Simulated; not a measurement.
Reaction (substitution at a C–Si bond): `C=C([SiH3])[SiH2]O` + `BO` → `BOC(=C)[SiH3]` + silanol

Isolated molecules relaxed with PBE0-D4/def2-TZVP; ΔE leaves out vibrations. CBS: MP2 limit from def2 TZ/QZ plus the TZ coupled-cluster correction, frozen cores. This one scheme is used for every species. DFT in def2-TZVPP. One conformer a species, not always the lowest.

`C=C([SiH3])[SiH2]O`:

Cartesian coordinates in Å:
```
C 0.764 -1.096 0.882
C 0.111 -0.067 0.331
Si -0.816 1.124 1.428
Si 0.149 0.148 -1.519
O 0.860 -1.134 -2.275
H 1.319 -1.814 0.281
H 0.782 -1.268 1.957
H -2.274 1.080 1.135
H -0.589 0.760 2.852
H -0.355 2.520 1.195
H 0.960 1.336 -1.880
H -1.248 0.342 -2.003
H 0.337 -1.929 -2.383
```

`BO`:

```xyz
5

B    -0.179   -0.242    0.294
O     0.225    0.098   -0.946
H    -0.743   -1.291    0.409
H     0.026    0.487    1.227
H     0.671    0.948   -0.984
```

`BOC(=C)[SiH3]`:

```xyz
12

B     0.209   -0.211   -2.060
O     0.872   -0.588   -0.950
C     0.456   -0.277    0.329
C     1.205   -0.716    1.335
Si   -1.107    0.729    0.642
H     0.676   -0.546   -3.106
H    -0.803    0.431   -1.974
H     2.105   -1.295    1.153
H     0.928   -0.502    2.359
H    -2.316    0.043    0.118
H    -1.020    2.082    0.036
H    -1.206    0.850    2.118
```

`O[SiH3]`:

Z-matrix (Å, degrees):
```
Si
O 1 1.648
H 1 1.489 2 111.7
H 1 1.489 2 111.7 3 120.9
H 1 1.481 2 105.9 3 -119.6
H 2 0.957 1 117.9 3 -60.5
```

| species | r2SCAN-D4 energy (Eh) |
| --- | --- |
| `C=C([SiH3])[SiH2]O` | -735.19760 |
| `BO` | -101.89121 |
| `BOC(=C)[SiH3]` | -469.92786 |
| `O[SiH3]` | -367.13151 |

Q: Work out ΔE.

A: ΔE = (-469.92786) + (-367.13151) − (-735.19760) − (-101.89121) = 0.02944 Eh = +77.3 kJ/mol. CCSD(T)/CBS gives +83.7 kJ/mol.

Largest T1 diagnostic among the species: 0.014.

In def2-TZVPP, CCSD(T) changes the Hartree–Fock value by +5.5 kJ/mol (the triples alone add −0.2 kJ/mol) and MP2 changes it by +12.1 kJ/mol. From PBE to PBE0 (25 % exact exchange), in def2-TZVPP and without D4, ΔE moves by +4.2 kJ/mol. The D4 term adds +3.9 kJ/mol with B3LYP and +2.3 kJ/mol with PBE0; it sums over pairs of atoms, weighted by their polarisabilities, and B3LYP, whose exchange is more repulsive, gets the larger term.

B3LYP here is the variant with VWN-RPA as its local correlation; programs differ in this.

Wall times of runs on species here (5 to 13 atoms): PBE0-D4/def2-TZVPP single point (4 runs), 0.65 to 3.2 s each on 2 to 4 threads; r2SCAN-D4/def2-TZVPP single point (4 runs), 1.5 to 4.9 s each on 2 to 4 threads; PBE0-D4/def2-TZVP relaxation (4 runs), 3.9 to 34 s each on 2 to 4 threads; PBE0-D4/def2-TZVP vibrational analysis (2 runs), 13 to 22 s each on 2 threads; CCSD(T)/def2-TZVPP single point (4 runs), 2.5 s to 3.1 min each on 2 to 4 threads. They ran on AMD EPYC 7B13 or Arm Neoverse V2 (where recorded). Some hosts were shared, so the times are rough. The program was a development build.
